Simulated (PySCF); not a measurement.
An unknown is described by computed data only.

Formula: C6H14Si3.

| Item | Value |
| --- | --- |
| 1H NMR | chemical shifts (computed TMS as zero) by class: 6.17 (1 H), 5.45 (1 H), 5.28 (1 H), 4.52 (1 H), 4.23 (1 H), 3.82 (1 H), 3.52 (3 H), 2.12 (3 H), 2.00 (1 H), 1.83 (1 H) ppm [GIAO PBE0/pcSseg-1] |
| 13C NMR | chemical shifts (computed TMS as zero) by class: 145.0 (1 C), 120.6 (1 C), 116.6 (1 C), 79.0 (1 C), 20.8 (1 C), 6.3 (1 C) ppm [GIAO PBE0/pcSseg-1] |
| NMR, other nuclei | isotropic shieldings of nuclei other than C and H, by class: 427 (1 Si), 450 (1 Si), 466 (1 Si) ppm [GIAO PBE0/pcSseg-1] |
| Rotational structure | rotational constants A, B, C: 0.867, 0.650, 0.483 GHz [GFN2-xTB] |
| Dipole | 1.36 D [PBE0/pcSseg-1] |

The electronic properties come from PySCF, for the isolated species, density fitting. Levels stand in brackets. One conformer (not necessarily the lowest) at the GFN2-xTB geometry, without solvent, vibrations or thermal averaging. NMR classes are plain means over equivalent atoms (diastereotopic ones count apart unless rotation or inversion swaps them), as if these changed places fast.

Task: Give a SMILES that accounts for the data.

Result: Numbering: `[CH2:1]=[CH:2][CH2:3][Si@H:4]([SiH3:5])[SiH2:6][C:7]#[C:8][CH3:9]`. Its formula, C6H14Si3, gives 3 degrees of unsaturation: 0 rings and 3 π bonds in the structure found. 6 carbons fall into 6 classes; from least to most shielded: alkene CH carbon [C2] (145.0 ppm), terminal =CH2 carbon [C1] (120.6 ppm), alkyne carbon [C8] (116.6 ppm), alkyne carbon [C7] (79.0 ppm), sp3 carbon bound to silicon [C3] (20.8 ppm), propargylic carbon [C9] (6.3 ppm). Hydrogen classes from least to most shielded: 1 H on an alkene CH carbon, C2 (6.17 ppm), 1 H on a terminal =CH2 carbon, C1 (5.45 ppm), 1 H on a terminal =CH2 carbon, C1 (5.28 ppm), 1 H on an SiH2 silicon, Si6 (4.52 ppm), 1 H on an SiH2 silicon, Si6 (4.23 ppm), 1 H on an SiH silicon, Si4 (3.82 ppm), 3 H on an SiH3 silicon, Si5 (3.52 ppm), 3 H on a propargylic carbon, C9 (2.12 ppm), 1 H on an sp3 carbon bound to silicon, C3 (2.00 ppm), 1 H on an sp3 carbon bound to silicon, C3 (1.83 ppm). The other shieldings belong to: 427 ppm, SiH silicon [Si4]; 450 ppm, SiH2 silicon [Si6]; 466 ppm, SiH3 silicon [Si5]. The optimised geometry has point group C1 and is an asymmetric top. Structure: `C(#C[SiH2][Si@H](CC=C)[SiH3])C`. Computed isomers that give other values at the same levels: `CC1=C[Si@@H](C[SiH3])C=C[SiH2]1` (13C chemical shifts (computed TMS as zero) by class: 162.7 (1 C), 158.6 (1 C), 150.1 (1 C), 145.7 (1 C), 33.1 (1 C), -7.2 (1 C) ppm); `C#C[SiH2][Si@](C)(C=C)C[SiH3]` (13C chemical shifts (computed TMS as zero) by class: 146.7 (1 C), 138.9 (1 C), 105.7 (1 C), 84.7 (1 C), -5.4 (1 C), -6.8 (1 C) ppm); `C=C(C)[Si@H]1[SiH2]C=CC[SiH2]1` (13C chemical shifts (computed TMS as zero) by class: 159.4 (1 C), 149.4 (1 C), 135.3 (1 C), 122.5 (1 C), 27.9 (1 C), 17.4 (1 C) ppm). The assignments are read from this structure; whether some other isomer fits the data as well wasn't checked. The mirror image fits equally.

The values belong to the conformer `[CH2:1]=[CH:2][CH2:3][Si@H:4]([SiH3:5])[SiH2:6][C:7]#[C:8][CH3:9]`: C1–C2–C3–Si4 -98°, C2–C3–Si4–Si5 -175°, C3–Si4–Si6–C7 61°.

Time and hardware: 4 timed runs behind this (PBE0/pcSseg-1 NMR shielding; inputs of 23 atoms) took 1.9 to 2.3 min of wall time each, on one thread of Arm Neoverse N1. The hosts were shared with other jobs, which can slow a run.
